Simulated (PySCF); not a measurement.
**A survey of $^{29}$Si NMR shifts**

Computed data (PySCF): geometry from GFN2-xTB, GIAO PBE0/pcSseg-1 shieldings. Fast rotation and ring inversion assumed for equivalent nuclei, one computed conformer, relativity neglected, in vacuum.

Shieldings were converted by a linear fit to measured shifts: $^{29}$Si: δ = 279.94 − 0.822σ (rms 8.9 ppm, 72 shifts, 25.8 ppm with the 6 outliers that the fit left out vs TMS, solution or neat liquid). A few per cent of atoms miss by over 2 rms, more outside the fitted compound classes.

Problem. Give the $^{29}$Si shifts of `O=C(O[SiH3])C(=O)OCC(F)(F)F`, `N#CC[Si@@H](Cl)CC[SiH3]`, `CCC(=O)O[Si@H]([SiH3])C[SiH3]`, `CCO[Si@H](C=O)C([SiH3])[SiH3]`, `C[SiH2][Si@@H](N)O[SiH3]`, `C[Si@@H](CC#N)[SiH2]CCl`, `C[Si@](O)([SiH3])[SiH2]N`, `O=C(O)CCC([SiH3])([SiH3])[SiH3]`, `[SiH3]O[SiH2][Si@@H]1C[SiH2]S1`.

Solution. 
```json
{"compound": "O=C(O[SiH3])C(=O)OCC(F)(F)F", "environment": "silicon bonded to O, 3 H", "δ (ppm)": "-34.9"}
{"compound": "[N:1]#[C:2][CH2:3][Si@@H:4]([Cl:5])[CH2:6][CH2:7][SiH3:8]", "environment": "Si4: silicon bonded to 2 C, Cl, H", "δ (ppm)": "-1.0"}
{"compound": "[N:1]#[C:2][CH2:3][Si@@H:4]([Cl:5])[CH2:6][CH2:7][SiH3:8]", "environment": "Si8: silicon bonded to C, 3 H", "δ (ppm)": "-61.0"}
{"compound": "[CH3:1][CH2:2][C:3](=[O:4])[O:5][Si@H:6]([SiH3:7])[CH2:8][SiH3:9]", "environment": "Si6: silicon bonded to C, O, Si, H", "δ (ppm)": "-6.9"}
{"compound": "[CH3:1][CH2:2][C:3](=[O:4])[O:5][Si@H:6]([SiH3:7])[CH2:8][SiH3:9]", "environment": "Si9: silicon bonded to C, 3 H", "δ (ppm)": "-73.0"}
{"compound": "[CH3:1][CH2:2][C:3](=[O:4])[O:5][Si@H:6]([SiH3:7])[CH2:8][SiH3:9]", "environment": "Si7: silicon bonded to Si, 3 H", "δ (ppm)": "-105.9"}
{"compound": "[CH3:1][CH2:2][O:3][Si@H:4]([CH:5]=[O:6])[CH:7]([SiH3:8])[SiH3:9]", "environment": "Si4: silicon bonded to 2 C, O, H", "δ (ppm)": "-37.5"}
{"compound": "[CH3:1][CH2:2][O:3][Si@H:4]([CH:5]=[O:6])[CH:7]([SiH3:8])[SiH3:9]", "environment": "Si9: silicon bonded to C, 3 H", "δ (ppm)": "-63.5"}
{"compound": "[CH3:1][CH2:2][O:3][Si@H:4]([CH:5]=[O:6])[CH:7]([SiH3:8])[SiH3:9]", "environment": "Si8: silicon bonded to C, 3 H", "δ (ppm)": "-66.7"}
{"compound": "[CH3:1][SiH2:2][Si@@H:3]([NH2:4])[O:5][SiH3:6]", "environment": "Si3: silicon bonded to N, O, Si, H", "δ (ppm)": "-19.0"}
{"compound": "[CH3:1][SiH2:2][Si@@H:3]([NH2:4])[O:5][SiH3:6]", "environment": "Si6: silicon bonded to O, 3 H", "δ (ppm)": "-45.4"}
{"compound": "[CH3:1][SiH2:2][Si@@H:3]([NH2:4])[O:5][SiH3:6]", "environment": "Si2: silicon bonded to C, Si, 2 H", "δ (ppm)": "-80.5"}
{"compound": "[CH3:1][Si@@H:2]([CH2:3][C:4]#[N:5])[SiH2:6][CH2:7][Cl:8]", "environment": "Si2: silicon bonded to 2 C, Si, H", "δ (ppm)": "-38.0"}
{"compound": "[CH3:1][Si@@H:2]([CH2:3][C:4]#[N:5])[SiH2:6][CH2:7][Cl:8]", "environment": "Si6: silicon bonded to C, Si, 2 H", "δ (ppm)": "-62.2"}
{"compound": "[CH3:1][Si@:2]([OH:3])([SiH3:4])[SiH2:5][NH2:6]", "environment": "Si2: silicon bonded to C, O, 2 Si", "δ (ppm)": "0.3"}
{"compound": "[CH3:1][Si@:2]([OH:3])([SiH3:4])[SiH2:5][NH2:6]", "environment": "Si5: silicon bonded to N, Si, 2 H", "δ (ppm)": "-47.6"}
{"compound": "[CH3:1][Si@:2]([OH:3])([SiH3:4])[SiH2:5][NH2:6]", "environment": "Si4: silicon bonded to Si, 3 H", "δ (ppm)": "-104.0"}
{"compound": "O=C(O)CCC([SiH3])([SiH3])[SiH3]", "environment": "silicon bonded to C, 3 H (×3)", "δ (ppm)": "-58.2"}
{"compound": "[SiH3:1][O:2][SiH2:3][Si@@H:4]1[CH2:5][SiH2:6][S:7]1", "environment": "Si4: silicon bonded to C, S, Si, H, in a 4-membered ring", "δ (ppm)": "-16.9"}
{"compound": "[SiH3:1][O:2][SiH2:3][Si@@H:4]1[CH2:5][SiH2:6][S:7]1", "environment": "Si6: silicon bonded to C, S, 2 H, in a 4-membered ring", "δ (ppm)": "-18.2"}
{"compound": "[SiH3:1][O:2][SiH2:3][Si@@H:4]1[CH2:5][SiH2:6][S:7]1", "environment": "Si3: silicon bonded to O, Si, 2 H", "δ (ppm)": "-33.0"}
{"compound": "[SiH3:1][O:2][SiH2:3][Si@@H:4]1[CH2:5][SiH2:6][S:7]1", "environment": "Si1: silicon bonded to O, 3 H", "δ (ppm)": "-39.8"}
```

Time and hardware: 9 timed runs behind this (PBE0/pcSseg-1 NMR shielding; inputs of 17 to 23 atoms) needed 32 s to 2.4 min of wall time each (median 78 s), on one thread of various AMD EPYC and Arm Neoverse processors (where recorded). Some hosts were shared with other jobs, which can slow a run.
